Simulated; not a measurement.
Po II, 83 electrons, occupied as [Hg] 6p3. Calculated with a radial shooting solver on a logarithmic mesh with Libxc functionals: scalar-relativistic Kohn-Sham, PBE, spin-polarised, spherical densities, point nucleus; open shells are filled with parallel spins first (spin-orbit coupling, left out, can overturn this in heavy ions).

Normalised radial functions P(r) = r R(r), r in bohr:

r	5p down	6s down	6p down
0.0006971	0.0018	0.0314	0.0006
0.0008115	0.0024	0.0350	0.0008
0.0009448	0.0030	0.0389	0.0010
0.0011	0.0039	0.0432	0.0012
0.00128	0.0050	0.0478	0.0016
0.001491	0.0064	0.0527	0.0020
0.001735	0.0082	0.0580	0.0026
0.00202	0.0104	0.0634	0.0033
0.002352	0.0133	0.0690	0.0043
0.002738	0.0170	0.0746	0.0055
0.003187	0.0217	0.0801	0.0070
0.003711	0.0277	0.0851	0.0089
0.00432	0.0351	0.0894	0.0112
0.005029	0.0445	0.0926	0.0142
0.005854	0.0561	0.0943	0.0180
0.006815	0.0704	0.0938	0.0225
0.007934	0.0878	0.0905	0.0281
0.009237	0.1087	0.0838	0.0348
0.01075	0.1335	0.0729	0.0427
0.01252	0.1620	0.0573	0.0519
0.01457	0.1940	0.0366	0.0621
0.01697	0.2286	0.0108	0.0731
0.01975	0.2638	-0.0193	0.0844
0.02299	0.2969	-0.0523	0.0950
0.02677	0.3236	-0.0856	0.1035
0.03116	0.3381	-0.1154	0.1081
0.03628	0.3337	-0.1368	0.1066
0.04223	0.3031	-0.1443	0.0967
0.04916	0.2399	-0.1325	0.0764
0.05724	0.1408	-0.0979	0.0445
0.06663	0.0085	-0.0408	0.0021
0.07695	-0.1372	0.0291	-0.0446
0.08958	-0.2918	0.1076	-0.0939
0.1043	-0.4161	0.1730	-0.1334
0.1214	-0.4735	0.2041	-0.1509
0.1413	-0.4313	0.1831	-0.1363
0.1645	-0.2744	0.1035	-0.0846
0.1916	-0.0185	-0.0219	-0.0016
0.223	0.2836	-0.1599	0.0952
0.2596	0.5487	-0.2630	0.1779
0.3022	0.6856	-0.2855	0.2163
0.3518	0.6271	-0.2034	0.1887
0.4096	0.3606	-0.0300	0.0927
0.4768	-0.0617	0.1833	-0.0505
0.5551	-0.5364	0.3625	-0.2003
0.6462	-0.9441	0.4372	-0.3089
0.7523	-1.1906	0.3678	-0.3369
0.8758	-1.2358	0.1606	-0.2660
1.02	-1.1029	-0.1332	-0.1059
1.187	-0.8607	-0.4377	0.1097
1.382	-0.5907	-0.6800	0.3351
1.609	-0.3562	-0.8130	0.5267
1.873	-0.1875	-0.8251	0.6536
2.18	-0.0852	-0.7365	0.7025
2.538	-0.0330	-0.5867	0.6770
2.955	-0.0107	-0.4185	0.5931
3.44	-0.0028	-0.2659	0.4729
4.005	-0.0006	-0.1487	0.3414
4.662	-0.0001	-0.0722	0.2215
5.427	0.0000	-0.0300	0.1282
6.318	0.0000	-0.0104	0.0655
7.355	0.0000	-0.0030	0.0291
8.563	0.0000	-0.0007	0.0110

5p down: eigenvalue -114.50 eV, 3 radial nodes at r = 0.0672, 0.193, 0.467 bohr, <r> = 0.920 bohr, 90 % of the charge inside 1.32 bohr. 6s down: eigenvalue -23.826 eV, 5 radial nodes at r = 0.0180, 0.0727, 0.187, 0.419, 0.955 bohr, <r> = 2.00 bohr, 90 % of the charge inside 2.90 bohr. 6p down (empty): eigenvalue -11.650 eV, 4 radial nodes at r = 0.0671, 0.192, 0.453, 1.10 bohr, <r> = 2.63 bohr, 90 % of the charge inside 3.89 bohr.

Run time: the run behind this took 0.43 s of wall time on one thread (processor not recorded).
